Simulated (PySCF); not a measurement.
Two-photon absorption: `C(#C)C#Cc1ncncn1`, C₇H₃N₃

Geometry:
```csv
atom,x (Å),y (Å),z (Å)
C1,4.495,-1.200,0.387
C2,3.334,-0.889,0.285
C3,2.031,-0.541,0.172
C4,0.864,-0.230,0.071
C5,-0.494,0.132,-0.044
N6,-1.371,-0.823,-0.368
C7,-2.621,-0.422,-0.462
N8,-3.052,0.815,-0.265
C9,-2.104,1.683,0.052
N10,-0.823,1.409,0.177
H11,5.504,-1.471,0.475
H12,-3.360,-1.170,-0.722
H13,-2.407,2.708,0.224
```

Method: TDDFT BHandHLYP/def2-SVPD excited states, vertical, gas phase (PySCF). Geometry: GFN2-xTB.

Question: Give the one- and two-photon strengths of the lowest singlets.

Answer: δ for parallel linear polarisation; σ at the peak of a Lorentzian of half width 0.1 eV, single beam; Ω is circular over linear.
| state | E (eV) | f | photon λ (nm) | δ (au) | σ (GM) | Ω | main |
| --- | --- | --- | --- | --- | --- | --- | --- |
| S1 | 3.89 | 0.000 | 638 | <0.1 | 0.00 | – | HOMO−1→LUMO 0.90 |
| S2 | 4.38 | 0.195 | 566 | 375 | 2.64 | 0.71 | HOMO→LUMO 0.68, HOMO−1→LUMO+2 0.25 |
| S3 | 4.68 | 0.000 | 530 | 0.66 | 0.01 | 1.50 | HOMO−2→LUMO 0.93 |
| S4 | 4.85 | 0.007 | 511 | 7.97 | 0.07 | 1.50 | HOMO−3→LUMO 0.86 |
| S5 | 4.88 | 0.000 | 509 | <0.1 | 0.00 | – | HOMO→LUMO+2 0.94 |

Among these, the strongest one-photon state is S2, the strongest two-photon state S2, with a dipole change of 2.0 D (relaxed, norm of the difference vector).

Run time: the PySCF run behind this (13 atoms in its input) took 44 s on one thread of Arm Neoverse V1. The host was shared with other jobs, which can slow a run.
